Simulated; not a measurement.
Values are calculated unless marked as measured or tabulated.
Cd2+, configuration [Kr] 4d10. Level of theory: scalar-relativistic Kohn-Sham, exchange-only PBE, spin-polarised, spherical densities, finite nucleus; Fermi nuclear charge, rms radius 4.6087 fm (a radial shooting solver on a logarithmic mesh with Libxc functionals).

Normalised radial functions P(r) = r R(r), r in bohr:

r             3d       4p
0.003451  0.0001   0.0075
0.005149  0.0005   0.0151
0.00762   0.0014   0.0298
0.01137   0.0042   0.0584
0.01696   0.0123   0.1098
0.0251    0.0346   0.1912
0.03744   0.0939   0.3036
0.05585   0.2354   0.4039
0.08266   0.5184   0.3849
0.1233    0.9902   0.1088
0.184     1.5227  -0.3834
0.2723    1.7569  -0.6346
0.4062    1.3990  -0.1316
0.6059    0.6779   0.8162
0.8967    0.1754   1.1590
1.338     0.0180   0.7007
1.996     0.0005   0.2036
2.953     0.0000   0.0263
4.406     0.0000   0.0010

3d: eigenvalue -411.21 eV, 0 radial nodes, <r> = 0.335 bohr, 90 % of the charge inside 0.529 bohr. 4p: eigenvalue -84.661 eV, 2 radial nodes at r = 0.136, 0.430 bohr, <r> = 0.960 bohr, 90 % of the charge inside 1.42 bohr.

Cost: the run behind this needed 0.23 s of wall time on one thread (processor not recorded).
